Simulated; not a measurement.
CH3BClF, closed shell: a nudged elastic band.

in.yaml

```yaml
crystal:
  periodic: [false, false, false]
  atoms:
    - {symbol: B, position_ang: [0.501437, -0.195860, 0.624923]}
    - {symbol: F, position_ang: [1.034008, -1.379680, 0.859835]}
    - {symbol: C, position_ang: [-0.422109, 0.062282, -0.596349]}
    - {symbol: H, position_ang: [-0.476435, -0.797161, -1.265528]}
    - {symbol: Cl, position_ang: [0.884227, 1.074950, 1.782176]}
    - {symbol: H, position_ang: [-0.087913, 0.938476, -1.157855]}
    - {symbol: H, position_ang: [-1.433215, 0.296895, -0.247302]}
basis:
  gaussian: {orbitals: def2-SVP}
hamiltonian: {xc: pbe0, dispersion: d4}
neb:
  images: 1
  climbing: true
  max_iterations: 30
  initial_path: idpp
  final_atoms:
    - {symbol: B, position_ang: [0.306523, 0.872404, 0.608370]}
    - {symbol: F, position_ang: [0.579492, -2.179418, -0.196439]}
    - {symbol: C, position_ang: [-0.578404, 0.505987, -0.390383]}
    - {symbol: H, position_ang: [0.237784, -1.300523, -0.225261]}
    - {symbol: Cl, position_ang: [1.392783, 1.264423, 1.813674]}
    - {symbol: H, position_ang: [-0.344642, 0.644669, -1.441122]}
    - {symbol: H, position_ang: [-1.593536, 0.192357, -0.168938]}
```

Launched with

```bash
dft run in.yaml --threads 2 --pin off --events-out ev --progress --plain --max-ram 4352MiB
```

What the program printed:

```
Functional definition: PBE0
  name "PBE0"
  cite "Adamo & Barone, J. Chem. Phys. 110, 6158 (1999) doi:10.1063/1.478522"
  cite "Perdew, Burke & Ernzerhof, Phys. Rev. Lett. 77, 3865 (1996) doi:10.1103/PhysRevLett.77.3865"
  parent pbe
  parameter a = 0.25
  parameter kappa = 0.804
  parameter beta = 0.06672455060314922
  exchange = (1 - a)*pbe_x(kappa = kappa, mu = beta*pi^2/3) + a*exact_x
  correlation = pbe_c(beta = beta)
804 factors; integrals over basis functions are off by at most 2.8e-4 eV
mean field evaluation 1: about -16984.5158 eV, gradient 4.4e1 eV
mean field evaluation 2: about -16983.7767 eV, gradient 4.7e1 eV
mean field evaluation 4: about -16988.5945 eV, gradient 1.5e0 eV
mean field evaluation 8: about -16988.6394 eV, gradient 1.8e-1 eV
mean field evaluation 16: about -16988.6395 eV, gradient 2.3e-5 eV
mean field -16988.63951270 eV, -624.3209867783 hartree, gradient 2.3e-5 eV, S^2 0.000000; 0 other end points of the search recorded, 0 dependent functions left out
the calculation of the forces begins
reference -16988.63953393 eV, -624.3209875584 hartree; 20, 20 occupied and 55, 55 virtual orbitals, 804 factors
804 factors; integrals over basis functions are off by at most 9.7e-4 eV
mean field evaluation 32: about -16984.7258 eV, gradient 2.9e-5 eV
mean field -16984.72578702 eV, -624.1771600122 hartree, gradient 2.9e-5 eV, S^2 0.000000; 0 other end points of the search recorded, 0 dependent functions left out
the calculation of the forces begins
reference -16984.72580723 eV, -624.1771607549 hartree; 20, 20 occupied and 55, 55 virtual orbitals, 804 factors
WARN: NEB end point (image 0): max|allowed force component| = 2.454e-1 eV/Å (the criterion of neb.relax_end_points is 1.000e-2). That is over neb.f_tol: it is no minimum, so the barrier can be far off. Relax it first
WARN: NEB end point (image 2): max|allowed force component| = 3.193e-1 eV/Å (the criterion of neb.relax_end_points is 1.000e-2). That is over neb.f_tol: it is no minimum, so the barrier can be far off. Relax it first
804 factors; integrals over basis functions are off by at most 1.0e-3 eV
mean field -16982.55691372 eV, -624.0974553886 hartree, gradient 5.7e-5 eV, S^2 0.000000; 0 other end points of the search recorded, 0 dependent functions left out
the calculation of the forces begins
reference -16982.55693422 eV, -624.0974561421 hartree; 20, 20 occupied and 55, 55 virtual orbitals, 804 factors
NEB iter   1: max|band force component| = 3.421e0 eV/Å  barrier→ = 6.0726 eV  barrier← = 2.1579 eV  Δτ_max = 0.2000 Å  (80 SCF iters)
NEB iter   2: max|band force component| = 2.193e0 eV/Å  barrier→ = 4.2925 eV  barrier← = 0.3778 eV  Δτ_max = 0.2000 Å  (31 SCF iters)
NEB iter   3: max|band force component| = 2.382e0 eV/Å  barrier→ = 4.0363 eV  barrier← = 0.1216 eV  Δτ_max = 0.0579 Å  (31 SCF iters)
NEB iter   4: max|band force component| = 2.371e0 eV/Å  barrier→ = 3.9570 eV  barrier← = 0.0422 eV  CI = image 1  Δτ_max = 0.1005 Å  (31 SCF iters)
NEB iter   5: max|band force component| = 3.237e0 eV/Å  barrier→ = 3.6677 eV  barrier← = -0.2470 eV  CI = image 1  Δτ_max = 0.2000 Å  (31 SCF iters)
NEB iter   6: max|band force component| = 5.343e0 eV/Å  barrier→ = 3.2247 eV  barrier← = -0.6900 eV  CI = image 1  Δτ_max = 0.1970 Å  (30 SCF iters)
NEB iter   7: max|band force component| = 4.696e0 eV/Å  barrier→ = 4.9011 eV  barrier← = 0.9864 eV  CI = image 1  Δτ_max = 0.1975 Å  (36 SCF iters)
NEB iter   8: max|band force component| = 5.515e-1 eV/Å  barrier→ = 4.4843 eV  barrier← = 0.5696 eV  CI = image 1  Δτ_max = 0.0368 Å  (31 SCF iters)
NEB iter   9: max|band force component| = 3.725e-1 eV/Å  barrier→ = 4.4636 eV  barrier← = 0.5489 eV  CI = image 1  Δτ_max = 0.0634 Å  (33 SCF iters)
NEB iter  10: max|band force component| = 2.250e-1 eV/Å  barrier→ = 4.4384 eV  barrier← = 0.5237 eV  CI = image 1  Δτ_max = 0.1387 Å  (32 SCF iters)
NEB iter  11: max|band force component| = 2.414e-1 eV/Å  barrier→ = 4.3699 eV  barrier← = 0.4552 eV  CI = image 1  Δτ_max = 0.0709 Å  (31 SCF iters)
NEB iter  12: max|band force component| = 3.174e-1 eV/Å  barrier→ = 4.3177 eV  barrier← = 0.4030 eV  CI = image 1  Δτ_max = 0.0708 Å  (30 SCF iters)
NEB iter  13: max|band force component| = 3.590e-1 eV/Å  barrier→ = 4.2659 eV  barrier← = 0.3512 eV  CI = image 1  Δτ_max = 0.1416 Å  (31 SCF iters)
NEB iter  14: max|band force component| = 4.782e-1 eV/Å  barrier→ = 4.1715 eV  barrier← = 0.2568 eV  CI = image 1  Δτ_max = 0.1997 Å  (30 SCF iters)
NEB iter  15: max|band force component| = 5.405e-1 eV/Å  barrier→ = 4.0823 eV  barrier← = 0.1676 eV  CI = image 1  Δτ_max = 0.1127 Å  (30 SCF iters)
NEB iter  16: max|band force component| = 6.252e-1 eV/Å  barrier→ = 4.0528 eV  barrier← = 0.1381 eV  CI = image 1  Δτ_max = 0.0356 Å  (29 SCF iters)
NEB iter  17: max|band force component| = 4.222e-1 eV/Å  barrier→ = 4.0291 eV  barrier← = 0.1144 eV  CI = image 1  Δτ_max = 0.0563 Å  (31 SCF iters)
NEB iter  18: max|band force component| = 7.815e-1 eV/Å  barrier→ = 4.0379 eV  barrier← = 0.1232 eV  CI = image 1  Δτ_max = 0.0280 Å  (30 SCF iters)
NEB iter  19: max|band force component| = 4.632e-1 eV/Å  barrier→ = 4.0237 eV  barrier← = 0.1089 eV  CI = image 1  Δτ_max = 0.0561 Å  (31 SCF iters)
NEB iter  20: max|band force component| = 2.196e-1 eV/Å  barrier→ = 4.0052 eV  barrier← = 0.0905 eV  CI = image 1  Δτ_max = 0.0736 Å  (32 SCF iters)
NEB iter  21: max|band force component| = 1.121e-1 eV/Å  barrier→ = 3.9933 eV  barrier← = 0.0786 eV  CI = image 1  Δτ_max = 0.0468 Å  (32 SCF iters)
NEB iter  22: max|band force component| = 8.831e-2 eV/Å  barrier→ = 3.9901 eV  barrier← = 0.0754 eV  CI = image 1  Δτ_max = 0.0307 Å  (32 SCF iters)
NEB iter  23: max|band force component| = 7.671e-2 eV/Å  barrier→ = 3.9898 eV  barrier← = 0.0751 eV  CI = image 1  Δτ_max = 0.0285 Å  (32 SCF iters)
NEB iter  24: max|band force component| = 2.441e-1 eV/Å  barrier→ = 3.9937 eV  barrier← = 0.0790 eV  CI = image 1  Δτ_max = 0.0142 Å  (31 SCF iters)
NEB iter  25: max|band force component| = 8.153e-2 eV/Å  barrier→ = 3.9906 eV  barrier← = 0.0758 eV  CI = image 1  Δτ_max = 0.0142 Å  (31 SCF iters)
NEB iter  26: max|band force component| = 1.085e-1 eV/Å  barrier→ = 3.9907 eV  barrier← = 0.0760 eV  CI = image 1  Δτ_max = 0.0071 Å  (32 SCF iters)
NEB iter  27: max|band force component| = 1.135e-1 eV/Å  barrier→ = 3.9910 eV  barrier← = 0.0763 eV  CI = image 1  Δτ_max = 0.0142 Å  (25 SCF iters)
NEB iter  28: max|band force component| = 1.056e-1 eV/Å  barrier→ = 3.9923 eV  barrier← = 0.0776 eV  CI = image 1  Δτ_max = 0.0284 Å  (32 SCF iters)
NEB iter  29: max|band force component| = 1.340e-1 eV/Å  barrier→ = 3.9969 eV  barrier← = 0.0822 eV  CI = image 1  Δτ_max = 0.0571 Å  (31 SCF iters)
NEB iter  30: max|band force component| = 3.471e-1 eV/Å  barrier→ = 4.0183 eV  barrier← = 0.1036 eV  CI = image 1  Δτ_max = 0.0564 Å  (30 SCF iters)
Error: NEB band did not converge after 30 iterations: max|band force component| = 3.47e-1 eV/Å (threshold 5.0e-2); raise `neb.max_iterations` in a new run, which can start from the last band evaluated (`neb.initial_path`, with `crystal.atoms` and `neb.final_atoms` set to its first and last images), add images, or start from endpoints closer to local minima. Where this run's directory can be resumed (`checkpoint.write`), a resume goes on for up to `neb.max_iterations` more; to start a new run from the last band, take its images' positions from the `neb_iteration` event of iteration 30 (`data.images[].positions_ang`), in the event stream of the run that computed that iteration (not this run's, if it was resumed behind it). With `checkpoint.write`, `steps/00-neb/state/checkpoint.json` in the run directory holds the last saved band, under `neb.evaluated.images[].positions_ang` (a band under a hybrid functional on support functions is neither saved nor resumed: `neb.initial_path` says where its path is): check the last entry of `neb.iterations` there, which is earlier than 30 if that iteration was not saved or its write failed. If the band's step has no `state` directory and holds `state.next`, a write was cut short, and the file is under `state.next` instead (behind a loss of power it can be under `state.prev`)
a run's events are kept only if it was started with --events-out <file>, and are in that file

[the SCF lines of later steps are left out]
```

Hardware: 2 CPU threads of an Intel Xeon Platinum 8259CL, shared host. Wall time about 55 s.


The run did not converge within its limit. One image cannot map a path; it gives at best a single point between the ends.